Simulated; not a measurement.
Trial structure: SiGeBr2, start arrangement: cis-bent.

```xyz
4

Si    -1.0244     0.0000    -1.1662
Ge    -1.0244     0.0000     1.1438
Br     0.9853     0.0000    -2.3212
Br     1.0636     0.0000     2.3438
```
Charge 0, spin multiplicity 1.

### Question
Where does a relaxation with PBE0-D3(BJ)/def2-TZVP, restricted take it?

### Answer
After 8 energy evaluations the energy has fallen by 15.0 kcal/mol and the network of the start is kept, and the end is a cis-bent chain Br–Si–Ge–Br. The end point (Cs): first-order saddle, 51i cm⁻¹. The lowest imaginary mode moves mainly Si1. The symmetry of the start probably held the run here.
Pushed off the saddle, the structure relaxes by a further 27.3 kcal/mol and now the atoms rearrange to a network that is three-dimensional, 5 bonds (2 Br with 2 neighbours, 1 Ge with 3 neighbours, 1 Si with 3 neighbours). Newly counted as bonds: Si1–Br4 (3.88 → 2.47 Å), Ge2–Br3 (3.83 → 2.58 Å). The end point (Cs): minimum.

Final geometry:
Bond lengths (Å): Si1–Ge2 2.425, Si1–Br3 2.474, Si1–Br4 2.474, Ge2–Br3 2.575, Ge2–Br4 2.575; angles (°): Ge2–Si1–Br3 63.4, Ge2–Si1–Br4 63.4, Br3–Si1–Br4 87.8, Si1–Ge2–Br3 59.2, Si1–Ge2–Br4 59.2, Br3–Ge2–Br4 83.5, Si1–Br3–Ge2 57.4, Si1–Br4–Ge2 57.4.

Bonds are judged by distance (1.2 times the sum of covalent radii, 1.32 for bridging hydrogen, 1.5 where pieces are held stiffly; atoms across a flat four-ring of two O, N, S or halogen bridges, and doubly bridged s-block atoms, are not joined).

The first relaxation and Hessian took around 7 core-minutes (rough).
